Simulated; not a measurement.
Two isomers of CH7NOSSi: A = `NC(O)[SiH2]S`, B = `CO[SiH](N)S`.

Gas-phase electronic energies from the program, PBE0-D4/def2-TZVP geometries. CCSD(T)/CBS is the MP2 limit (def2-TZVPP, def2-QZVPP) plus CCSD(T) − MP2 in def2-TZVPP, frozen cores. DFT in def2-TZVPP. One conformer a species, not always the lowest.

Q: Which is lower in electronic energy at CCSD(T)/CBS, and by how much? (An estimate is asked.)

A: Computed: B, by 54.1 kcal/mol.

Q: Give E(B) − E(A) in kcal/mol with CCSD(T)/def2-SVP, CCSD(T)/def2-TZVPP, MP2/def2-TZVPP, PBE0-D4, BLYP-D4, LDA (SPW92), ωB97M-V. (An estimate is asked.)

A: The calculation gave: CCSD(T)/def2-SVP -46.0, CCSD(T)/def2-TZVPP -53.3, MP2/def2-TZVPP -55.0, PBE0-D4 -50.4, BLYP-D4 -51.5, LDA (SPW92) -47.0, ωB97M-V -53.1. None reverses the order clearly.

Q: Does the order hold for the free energy at 298.15 K (harmonic terms from PBE0-D4)? (An estimate is asked.)

A: The calculation gave: Yes: G(B) − G(A) = -54.1 kcal/mol, for one conformer each.

Largest T1 diagnostic: 0.012.

From BLYP to BHLYP (50 % exact exchange), in def2-TZVPP and without D4, E(B) − E(A) moves by −4.6 kcal/mol. In def2-TZVPP, CCSD(T) changes the Hartree–Fock value by +6.3 kcal/mol (the triples alone add +1.0 kcal/mol) and MP2 changes it by +4.6 kcal/mol.

Wall-clock times of runs on species here (12 atoms): BLYP-D4/def2-TZVPP single point (2 runs), 0.9 to 2.4 s each; PBE0-D4/def2-TZVP vibrational analysis (2 runs), 72 s to 2.7 min each. They ran on 4 threads of AMD EPYC 9R45 or Arm Neoverse V2. The hosts were shared, so the times are rough. The program was a development build.
